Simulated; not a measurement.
A set of 12 reactions (redistribution), with CCSD(T)/CBS values in kJ/mol:

```json
{"reaction": "`N[SiH](O)[Si](N)(F)F` + `N[SiH2][SiH2][SiH3]` → `N[SiH2][Si](N)(F)F` + `N[SiH](O)[SiH2][SiH3]`", "ΔE": "-0.1"}
{"reaction": "`NBO[SiH3]` + `C#CC(=C)[SiH3]` → `C=C([SiH3])BN` + `C#CO[SiH3]`", "ΔE": "193.0"}
{"reaction": "`C[CH2][Ge][O]C` + `O[SiH2][S][GeH3]` → `C[CH2][Ge][OH]` + `CO[SiH2][S][GeH3]`", "ΔE": "4.7"}
{"reaction": "`OBSCO` + `FC([SiH3])Cl` → `OBC(F)Cl` + `OCS[SiH3]`", "ΔE": "-6.0"}
{"reaction": "`BC(F)([SiH3])[SiH3]` + `OC1([SiH3])CC1` → `BC1(O)CC1` + `FC([SiH3])([SiH3])[SiH3]`", "ΔE": "4.4"}
{"reaction": "`[GeH3][SiH2][GeH2][GeH3]` + `[SiH3][SiH2][SiH2][SiH2][GeH3]` → `[GeH3][SiH2][SiH2][SiH2][GeH2][GeH3]` + `[SiH3][SiH2][GeH3]`", "ΔE": "-2.7"}
{"reaction": "`[ZnH][C]1=C[SiH2]1` + `C#CB[SiH2]C` → `C#C[BH][ZnH]` + `C[SiH2]C1=C[SiH2]1`", "ΔE": "-3.4"}
{"reaction": "`[GeH3][SiH2][GeH2][GeH3]` + `[SiH3][GeH2][Cl]` → `Cl[SiH2][GeH3]` + `[SiH3][GeH2][GeH2][GeH3]`", "ΔE": "-34.8"}
{"reaction": "`[F][GeH2][I]` + `CO[SiH](I)OC` → `[I][GeH2][I]` + `CO[SiH](F)OC`", "ΔE": "-92.2"}
{"reaction": "`C[CH2][Ge][O]C` + `[NH2][Hf]([Cl])([Cl])[Cl]` → `C[CH2][Ge][NH2]` + `C[O][Hf]([Cl])([Cl])[Cl]`", "ΔE": "-66.6"}
{"reaction": "`C[Se][SiH](F)Cl` + `CC#C[SiH2]Cl` → `F[SiH](Cl)C#C[SiH2]Cl` + `C[Se]C`", "ΔE": "54.7"}
{"reaction": "`O[SiH2][AlH][SiH3]` + `CSC(F)[SiH3]` → `F[CH]([SiH3])[AlH][SiH3]` + `CS[SiH2]O`", "ΔE": "-97.7"}
```

Calculated with an electronic-structure code (gas phase, PBE0-D4/def2-TZVP geometries, no zero-point term in ΔE). CCSD(T)/CBS adds triple-zeta CCSD(T) − MP2 to the extrapolated MP2 energy (def2 sets, frozen cores). This one scheme is used for every species. Functionals use def2-TZVPP. B3LYP here is the variant with VWN-RPA as its local correlation; programs differ in this. Elements past krypton have def2 core potentials. For Ge, Hf, I, Se outer-core shells are correlated without core-valence functions, which leaves a few kJ/mol of doubt a bond. Scalar relativity is left out up to krypton. One conformer a species, not always the lowest.

Problem. Give the mean, mean absolute and largest difference (level minus CCSD(T)/CBS, kJ/mol) for: r2SCAN-D4, ωB97M-V, B2PLYP, PBE, r2SCAN, PBE0, B3LYP, MP2/def2-TZVPP, SCS-MP2/def2-TZVPP, CCSD(T)/def2-TZVPP, MP2/def2-QZVPP, SCS-MP2/def2-QZVPP, MP2/CBS(def2), CCSD/CBS(def2). (Best estimate.)

Solution. Computed: 
```tsv
level	mean	mean absolute	largest
r2SCAN-D4	1.5	2.6	8.5
ωB97M-V	-0.8	2.7	-7.4
B2PLYP	0.7	1.4	4.2
PBE	2.9	6.2	14.7
r2SCAN	1.6	2.6	8.2
PBE0	2.0	3.8	10.8
B3LYP	1.5	2.5	8.0
MP2/def2-TZVPP	-0.7	2.8	-6.1
SCS-MP2/def2-TZVPP	-0.3	2.4	-8.8
CCSD(T)/def2-TZVPP	-0.1	1.8	-6.3
MP2/def2-QZVPP	-0.6	2.5	-7.4
SCS-MP2/def2-QZVPP	-0.2	2.1	-5.9
MP2/CBS(def2)	-0.6	2.6	-8.2
CCSD/CBS(def2)	0.1	1.4	6.6
```

The largest T1 diagnostic in the set is 0.016, for `C#C[BH][ZnH]` (customary mark 0.02).

CCSD(T)/CBS is a level of theory with its own doubt, and the functionals carry their triple-zeta basis error, so these figures describe this set and don't rank the functionals.

Wall-clock times of runs on species here (5 to 20 atoms): PBE0-D4/def2-TZVPP single point (46 runs), 1.2 to 13 s each on 2 to 4 threads, plus one NVIDIA H100 GPU for 13 of the runs; B97M-V/def2-TZVPP single point (26 runs), 2.6 to 28 s each on 2 to 4 threads, plus one NVIDIA H100 GPU for 7 of the runs; wB97M-V/def2-TZVPP single point (46 runs), 3.7 to 46 s each on 2 to 4 threads, plus one NVIDIA H100 GPU for 13 of the runs; PBE0-D4/def2-TZVP relaxation (46 runs), 9.5 to 99 s each on 2 to 4 threads, plus one NVIDIA H100 GPU for 14 of the runs; CCSD(T)/def2-TZVPP single point (44 runs), 4.6 s to 7.1 min each on 2 to 4 threads, plus one NVIDIA H100 GPU for 16 of the runs; PBE0-D4/def2-TZVP vibrational analysis (22 runs), 66 s to 5.2 min each on 2 to 4 threads, plus one NVIDIA H100 GPU for 4 of the runs. They ran on various AMD EPYC, Arm Neoverse and Intel Xeon processors (where recorded). Some hosts and some GPUs were shared with other jobs. The program was a development build.
